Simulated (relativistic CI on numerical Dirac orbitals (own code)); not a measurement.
Energy levels of Lr59+

These numbers are calculated, not measured: Dirac-Coulomb-Breit CI, separate exchange-only KLI orbitals for each configuration, model QED, unscaled Slater integrals (own radial code, finite nucleus).

CI space (outside the closed core [Ar] 3d10): 4s2 4p6 4d8, 4s2 4p6 4d7 4f, 4s2 4p5 4d9, 4s2 4p5 4d8 4f, 4s 4p6 4d9, 4s 4p6 4d8 4f, 4s2 4p6 4d7 5s, 4s2 4p6 4d6 4f 5s, 4s2 4p6 4d7 5p, 4s2 4p5 4d8 5s, 4s2 4p6 4d7 5f, 4s2 4p6 4d6 5s 5p, 4p6 4d9 4f, 4s2 4p6 4d7 6p, 4s 4p6 4d8 5p, 4p6 4d9 5p, 4p6 4d10, 4p5 4d10 4f, 4p6 4d9 5s, 4p5 4d10 5s, 4p5 4d9 4f 5s. Double excitations out of closed p, d and f shells are left out; levels of such configurations are missing from the list, as are those of other unlisted configurations, and high levels can miss mixing partners.

The lowest level is 4s2 4p6 4d8 3F_4, with 83 % of that term; Hund's rules for 4s2 4p6 4d8 give 3F with J = 4, in agreement.

| No. | Configuration | Term | J | E (cm⁻¹) | % | jj configuration (%) |
| --- | --- | --- | --- | --- | --- | --- |
| 1 | 4s2 4p6 4d8 | 3F | 4 | 0 | 83 | 4d5/2^4 (99) |
| 2 | 4s2 4p6 4d8 | 1D | 2 | 47728 | 48 | 4d5/2^4 (100) |
| 3 | 4s2 4p6 4d8 | 1S | 0 | 164577 | 54 | 4d5/2^4 (99) |
| 4 | 4s2 4p6 4d8 | 3F | 3 | 789366 | 100 | 4d3/2^3 4d5/2^5 (100) |
| 5 | 4s2 4p6 4d8 | 3P | 2 | 840706 | 51 | 4d3/2^3 4d5/2^5 (100) |
| 6 | 4s2 4p6 4d8 | 3P | 1 | 864407 | 100 | 4d3/2^3 4d5/2^5 (100) |
| 7 | 4s2 4p6 4d8 | 1G | 4 | 865459 | 83 | 4d3/2^3 4d5/2^5 (99) |
| 8 | 4s2 4p6 4d8 | 3F | 2 | 1618582 | 64 | 4d3/2^2 4d5/2^6 (100) |
| 9 | 4s2 4p6 4d8 | 3P | 0 | 1750257 | 54 | 4d3/2^2 4d5/2^6 (99) |
| 10 | 4d7(2G) 4f | 3G° | 4 | 2671896 | 29 | 4d5/2^3 4f5/2 (99) |
| 11 | 4d7(4F) 4f | 5G° | 5 | 2692815 | 25 | 4d5/2^3 4f5/2 (95) |
| 12 | 4d7(2G) 4f | 3F° | 3 | 2703366 | 22 | 4d5/2^3 4f5/2 (98) |
| 13 | 4d7(2G) 4f | 3P° | 2 | 2707379 | 26 | 4d5/2^3 4f5/2 (99) |
| 14 | 4d7(2D) 4f | 3F° | 2 | 2720004 | 45 | 4d5/2^3 4f5/2 (98) |
| 15 | 4d7(4F) 4f | 3H° | 6 | 2721133 | 25 | 4d5/2^3 4f5/2 (98) |
| 16 | 4d7(4F) 4f | 3I° | 7 | 2726068 | 33 | 4d5/2^3 4f5/2 (99) |
| 17 | 4d7(2P) 4f | 3D° | 1 | 2741682 | 61 | 4d5/2^3 4f5/2 (98) |
| 18 | 4d7(2P) 4f | 3G° | 4 | 2755512 | 30 | 4d5/2^3 4f5/2 (97) |
| 19 | 4d7(2D) 4f | 3G° | 3 | 2773791 | 30 | 4d5/2^3 4f5/2 (97) |
| 20 | 4d7(2D) 4f | 3P° | 0 | 2800551 | 62 | 4d5/2^3 4f5/2 (99) |
| 21 | 4d7(2D) 4f | 3F° | 3 | 2836561 | 33 | 4d5/2^3 4f5/2 (96) |
| 22 | 4d7(2D) 4f | 3H° | 5 | 2842691 | 26 | 4d5/2^3 4f5/2 (96) |
| 23 | 4d7(2D) 4f | 3P° | 1 | 2854947 | 33 | 4d5/2^3 4f5/2 (95) |
| 24 | 4d7(2D) 4f | 3G° | 4 | 2866624 | 28 | 4d5/2^3 4f5/2 (96) |
| 25 | 4d7(2D) 4f | 3D° | 2 | 2867165 | 31 | 4d5/2^3 4f5/2 (96) |
| 26 | 4d7(2G) 4f | 3H° | 6 | 2931185 | 46 | 4d5/2^3 4f7/2 (98) |
| 27 | 4d7(4F) 4f | 5I° | 8 | 2942539 | 52 | 4d5/2^3 4f7/2 (100) |
| 28 | 4d7(4F) 4f | 3D° | 2 | 2961243 | 32 | 4d5/2^3 4f7/2 (97) |
| 29 | 4d7(2G) 4f | 3I° | 7 | 2965280 | 43 | 4d5/2^3 4f7/2 (99) |
| 30 | 4d7(2G) 4f | 3D° | 3 | 2971999 | 30 | 4d5/2^3 4f7/2 (88) |

Energies count from the lowest computed level; ° marks odd parity. Percentages are summed over parent terms; the parents shown are those of the largest component, closed shells are left out there. Filled j subshells are mostly left out of the jj labels.

The mean weight of the leading LS term, summed over parents, in these 30 levels is 46 %, and that of the leading jj configuration (from the same eigenvectors) 98 %, so jj coupling describes them better and the LS labels are nominal.

At this charge energies of transitions that change n are usually good to better than 1 %, and those within a shell (Δn = 0) to a few per cent.

LS names give the leading component of a level, which can be under half, so a name can repeat, a term be missing and a line seem to break the LS rules.

Run time: the run behind this took 4.7 s of wall time on one thread of Arm Neoverse N1. The host was shared, so the time is rough.
